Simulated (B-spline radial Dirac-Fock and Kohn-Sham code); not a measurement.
# Core and valence levels of Rn³⁶⁺

System: Rn³⁶⁺ in the configuration [Kr] 4d10 4f4; nuclear rms radius 5.6915 fm (A = 222).

The run's input, task.json:

```json
{"items": [{
  "Z": 86,
  "q": 36,
  "cfg": [[1, 0, 2], [2, 0, 2], [2, 1, 6], [3, 0, 2], [3, 1, 6], [3, 2, 10], [4, 0, 2], [4, 1, 6], [4, 2, 10], [4, 3, 4]],
  "A": 222,
  "rrms": 5.6915,
  "do": ["binding"]
}]}
```

Command: `python xray_run.py task.json out`

Calculated with a radial B-spline solver, using relaxed Dirac-Fock hole states (ΔSCF) with Breit and QED corrections and a finite nucleus. Correlation and solid-state effects are left out. Energies are counted from the vacuum level.

All terms are in eV, carry their sign (relaxation lowers the binding energy) and add up to the binding energy; ⟨r⟩ is the mean radius of the orbital in the initial state.

```
subshell  −ε (Koopmans)  relaxation    Gaunt  retardation  self-energy  vacuum polarisation  binding energy  ⟨r⟩ (bohr)
       K       100473.6      -75.05  -420.56        40.08      -261.16                59.34         99816.2       0.015
      L1        19592.1      -35.96   -50.12         3.85       -40.85                 8.85         19477.9       0.063
      L2        18871.8      -41.21   -84.72         8.60        -2.35                 0.79         18752.9       0.051
      L3        16117.7      -36.42   -55.81        12.73        -3.59                -0.28         16034.3       0.060
      M1         5916.9      -12.96   -10.17         0.77        -9.66                 2.06          5887.0       0.162
      M2         5593.8      -14.13   -17.02         1.47        -0.80                 0.20          5563.5       0.153
      M3         4957.4      -12.17   -10.99         2.59        -0.96                -0.08          4935.8       0.169
      M4         4441.6      -14.86    -7.74         0.72         0.62                -0.09          4420.3       0.147
      M5         4309.6      -14.15    -5.53         0.79         0.28                -0.08          4291.0       0.151
      N1         2383.2       -2.47    -2.90         0.27        -2.80                 0.60          2375.9       0.341
      N2         2238.1       -2.60    -4.71         0.44        -0.22                 0.06          2231.1       0.339
      N3         2055.1       -2.11    -2.98         0.77        -0.27                -0.02          2050.4       0.366
      N4         1819.9       -2.33    -1.92         0.22         0.16                -0.02          1816.0       0.359
      N5         1783.5       -2.15    -1.32         0.24         0.07                -0.02          1780.3       0.367
    N6,7         1503.3       -2.58    -0.23         0.05         0.12                -0.02          1500.6       0.345
```

For the deepest level, K (1s), the Breit terms make up -0.381 % of the binding energy, QED -0.202 % and orbital relaxation -0.075 %.

Spin-orbit splittings: 2p 2718.6 eV, 3p 627.7 eV, 3d 129.3 eV, 4p 180.6 eV, 4d 35.67 eV.

Going to the tabulated ground configuration of the next ion removes an electron from N6,7 (4f), computed at 1500.6 eV. NIST lists 1520 ± 80 eV as the ionisation energy of this species (theoretical), +19.37 eV from the computed value, within the stated uncertainty.
